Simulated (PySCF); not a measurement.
# Circular dichroism: `F[C@H]1[C@@H](C#C)[SiH2]N[SiH2]1`, C$_{4}$H$_{8}$FNSi$_{2}$

Geometry (Å), atoms numbered from 1 in this order:
```xyz
16

C     3.2209    0.1617    0.5697
C     2.0334    0.0135    0.6100
C     0.6037   -0.1571    0.6018
Si   -0.3920    1.4741    0.4568
N    -1.8553    0.7017   -0.0828
Si   -1.7640   -0.9114   -0.7053
C     0.1404   -1.0650   -0.5431
F     0.6857   -0.6112   -1.7437
H     4.2615    0.2887    0.5488
H     0.3093   -0.6542    1.5334
H    -0.6166    2.1001    1.7604
H     0.1687    2.3952   -0.5296
H    -2.7145    1.2204   -0.1300
H    -2.4546   -1.8628    0.1710
H    -2.1671   -1.0037   -2.1044
H     0.5328   -2.0810   -0.4243
```

Computed, not measured: PySCF 2.14.0, TDDFT BHandHLYP/aug-cc-pVDZ circular dichroism and optical rotation, one conformer, gas phase. Geometry: GFN2-xTB.

The molecule is flexible and this is one conformer; a measurement averages over conformers.

(1) What are the CIP labels of the stereocentres?

(2) List the lowest 8 singlet excitations with oscillator and rotatory strengths.

## Answers

(1) C3 R, C7 R.

(2) Rotatory strengths R in 10⁻⁴⁰ esu² cm², velocity form and length form (origin at the centre of mass); f in length form.
| state | E (eV) | λ (nm) | f | R (velocity) | R (length) | main |
| --- | --- | --- | --- | --- | --- | --- |
| 1 | 6.24 | 199 | 0.007 | +3.2 | +3.2 | HOMO−1→LUMO 0.64, HOMO−1→LUMO+1 0.10 |
| 2 | 6.27 | 198 | 0.002 | +5.1 | +5.0 | HOMO→LUMO+10 0.18, HOMO→LUMO+12 0.15 |
| 3 | 6.63 | 187 | 0.004 | -0.6 | -0.6 | HOMO−2→LUMO+10 0.15, HOMO→LUMO+13 0.12 |
| 4 | 6.73 | 184 | 0.006 | +10.3 | +10.5 | HOMO→LUMO+1 0.25, HOMO−2→LUMO+13 0.14 |
| 5 | 6.77 | 183 | 0.011 | -4.1 | -3.8 | HOMO→LUMO+1 0.36 |
| 6 | 6.96 | 178 | 0.012 | +14.3 | +14.2 | HOMO−1→LUMO+1 0.53, HOMO→LUMO 0.13 |
| 7 | 7.03 | 176 | 0.014 | +17.1 | +17.1 | HOMO→LUMO 0.61, HOMO−1→LUMO 0.10 |
| 8 | 7.08 | 175 | 0.036 | +11.0 | +10.8 | HOMO−2→LUMO+1 0.69 |

Among the states computed, the strongest CD band (largest |R|) is state 7. The largest dissymmetry factor in size, g = 4R/(D+G), with D and G the electric and magnetic dipole strengths, is +0.025 for state 2 (velocity form, f = 0.002), among bands with |R| over 0.5. The mirror image has the same energies and oscillator strengths and all R with the opposite sign.

Timing: the PySCF run behind this (16 atoms in its input) needed 3.2 min of wall time on one thread of Arm Neoverse N1, with a peak memory of 1.1 GiB. The host was shared with other jobs.
